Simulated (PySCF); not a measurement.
**Computed structure and properties of [Ra(OH)3]−**

System: [Ra(OH)3]− (singlet); start: template (C3v). Method: PySCF 2.14.0, RKS PBE0, Ra CRENBL with ECP78, O def2-SVP, H def2-SVP; non-relativistic Hamiltonian with scalar-relativistic core potentials where named; density fitting; no spin-orbit coupling.

Input of the relaxation:

```python
mol = gto.M(atom='''
Ra     0.00000    -0.00000    -0.00382
O      2.49037     0.00002    -0.00382
H      3.39042     0.00003     0.34618
O     -1.24521     2.15671    -0.00382
H     -1.69524     2.93617     0.34618
O     -1.24516    -2.15674    -0.00382
H     -1.69518    -2.93620     0.34618''',
    basis={'Ra': 'CRENBL', 'O': 'def2-SVP', 'H': 'def2-SVP'},
    ecp={'Ra': 'CRENBL'},
    charge=-1, spin=0)
mf = dft.RKS(mol, xc='PBE0')
mf.grids.atom_grid = (50, 194)
mf = mf.density_fit()  # fitting sets: Ra AutoAux, O def2-universal-JKFIT, H def2-universal-JKFIT
mf.conv_tol = 1e-08; mf.max_cycle = 55
mf.kernel(dm0)  # dm0: converged density of the start geometry
# quasi-Newton relaxation in Cartesian coordinates to a largest gradient under 0.00045 Eh/bohr, steps kept in the point group
```

Run from Python with OMP_NUM_THREADS=2; the lines above give its settings. Where DIIS fails, smearing, a level shift and second-order steps follow.
It took 54 s on 2 threads of Arm Neoverse V1, on a shared host, from the converged density of the start.

Course of the relaxation:

```json
{"step": "0", "energy above end (eV)": "0.0913", "largest force component within the symmetry (eV/Å)": "0.323"}
{"step": "1", "energy above end (eV)": "0.0515", "largest force component within the symmetry (eV/Å)": "0.207"}
{"step": "2", "energy above end (eV)": "0.0409", "largest force component within the symmetry (eV/Å)": "0.371"}
{"step": "3", "energy above end (eV)": "0.0156", "largest force component within the symmetry (eV/Å)": "0.331"}
{"step": "4", "energy above end (eV)": "0.0075", "largest force component within the symmetry (eV/Å)": "0.112"}
{"step": "5", "energy above end (eV)": "0.0037", "largest force component within the symmetry (eV/Å)": "0.094"}
{"step": "6", "energy above end (eV)": "0.0028", "largest force component within the symmetry (eV/Å)": "0.063"}
{"step": "7", "energy above end (eV)": "0.0012", "largest force component within the symmetry (eV/Å)": "0.053"}
{"step": "11", "energy above end (eV)": "-0.0008", "largest force component within the symmetry (eV/Å)": "0.036"}
{"step": "12", "energy above end (eV)": "-0.0007", "largest force component within the symmetry (eV/Å)": "0.020"}
{"step": "13", "energy above end (eV)": "-0.0005", "largest force component within the symmetry (eV/Å)": "0.028"}
{"step": "14", "energy above end (eV)": "-0.0003", "largest force component within the symmetry (eV/Å)": "0.010"}
{"step": "15", "energy above end (eV)": "-0.0002", "largest force component within the symmetry (eV/Å)": "0.007"}
{"step": "16", "energy above end (eV)": "0.0000", "largest force component within the symmetry (eV/Å)": "0.001"}
```
(The steps between are left out.)

Relaxed geometry (C3v):

```xyz
7

Ra    0.0000    0.0000   -0.1485
O     2.4603    0.0000    0.1046
H     3.4025    0.0000    0.2860
O    -1.2302    2.1307    0.1046
H    -1.7013    2.9467    0.2860
O    -1.2301   -2.1307    0.1046
H    -1.7012   -2.9467    0.2860
```

```json
{"contact": "Ra1–O2 (OH)", "Å": "2.473"}
{"contact": "Ra1–O4 (OH)", "Å": "2.473"}
{"contact": "Ra1–O6 (OH)", "Å": "2.473"}
```

On the finer grid (75, 302):

The HOMO is -1.50 eV, the LUMO is 2.86 eV and the dipole about the centre of mass is 1.27 D. The set of Mulliken populations of Ra1 outside the core potential is s 2.08, p 6.28, d 0.90 and the D3(BJ) dispersion energy (not in the energies) is -0.074 eV.

```json
{"atom": "Ra1", "Mulliken (e)": "0.74", "Löwdin (e)": "0.51", "spin (e)": "0.00"}
{"atom": "O2", "Mulliken (e)": "-0.68", "Löwdin (e)": "-0.52", "spin (e)": "0.00"}
{"atom": "H3", "Mulliken (e)": "0.10", "Löwdin (e)": "0.02", "spin (e)": "0.00"}
{"atom": "O4", "Mulliken (e)": "-0.68", "Löwdin (e)": "-0.52", "spin (e)": "0.00"}
{"atom": "H5", "Mulliken (e)": "0.10", "Löwdin (e)": "0.02", "spin (e)": "0.00"}
{"atom": "O6", "Mulliken (e)": "-0.68", "Löwdin (e)": "-0.52", "spin (e)": "0.00"}
{"atom": "H7", "Mulliken (e)": "0.10", "Löwdin (e)": "0.02", "spin (e)": "0.00"}
```

On the grid (50, 194), as all that follows. Harmonic modes: a minimum within the noise of the softest modes; lowest 42 cm⁻¹ (negative: unstable), highest 3923 cm⁻¹, zero-point energy 0.921 eV.

Taking off one OH (charge -1, singlet; the rest: singlet) in vacuum, both parts rigid, costs 4.35 eV; the small basis without counterpoise inflates it.

Rigid scan of OH along the line from its metal:

```json
{"distance to O2 (Å)": "2.17", "energy (eV)": "0.568"}
{"distance to O2 (Å)": "2.27", "energy (eV)": "0.219"}
{"distance to O2 (Å)": "2.37", "energy (eV)": "0.048"}
{"distance to O2 (Å)": "2.47", "energy (eV)": "0.000"}
{"distance to O2 (Å)": "2.57", "energy (eV)": "0.037"}
{"distance to O2 (Å)": "2.67", "energy (eV)": "0.130"}
{"distance to O2 (Å)": "2.87", "energy (eV)": "0.406"}
{"distance to O2 (Å)": "3.17", "energy (eV)": "0.884"}
{"distance to O2 (Å)": "3.57", "energy (eV)": "1.469"}
{"distance to O2 (Å)": "4.07", "energy (eV)": "2.051"}
```

One start shape was tried, so this needn't be the lowest isomer.
